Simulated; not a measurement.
Species: I XVIII. Configuration: [Ar] 3d8 4s2 4p6 5s2 (not the ground configuration).

Calculated with a radial shooting solver on a logarithmic mesh with Libxc functionals: scalar-relativistic Kohn-Sham, PBE, spin-unpolarised, spherical densities, finite nucleus; Fermi nuclear charge, rms radius 4.75 fm.

Energy parts (hartree):
| part | energy |
|---|---|
| total | -6949.09409 |
| kinetic | 7304.14922 |
| electron-nucleus | -16155.24776 |
| Hartree | 2062.60588 |
| exchange-correlation | -160.60142 |

Orbitals (lengths in bohr, moments of r in powers of bohr; <r^-3> diverges for s and p1/2; r(max) is where P^2 peaks; r(90%) holds 90 % of the orbital's charge):
| orbital | occ. | eigenvalue (hartree) | r(90%) | <r^-3> | r(max) |
|---|---|---|---|---|---|
| 1s | 2 | -1232.382 | 0.0490 | - | 0.01754 |
| 2s | 2 | -207.7081 | 0.181 | - | 0.09908 |
| 2p | 6 | -188.5757 | 0.166 | 5781 | 0.07947 |
| 3s | 2 | -56.24183 | 0.451 | - | 0.2823 |
| 3p | 6 | -50.05197 | 0.455 | 1166 | 0.2753 |
| 3d | 8 | -41.07644 | 0.433 | 163.5 | 0.2262 |
| 4s | 2 | -21.65364 | 0.940 | - | 0.6359 |
| 4p | 6 | -19.45315 | 0.980 | 305.7 | 0.6541 |
| 5s | 2 | -11.07448 | 1.69 | - | 1.218 |

The highest occupied level is 5s at -301.35 eV. The electron density at the nucleus is 2.58e+05 e/bohr^3 (large components only). The density falls to 0.001 e/bohr^3 at r = 2.24 bohr. Summed over all electrons, <r^2> = 9.138 bohr^2, which gives a Langevin (diamagnetic) susceptibility term of -7.24 x 10^-6 cm^3/mol.

Run time: the calculation behind this needed 0.1 s on one thread (processor not recorded).
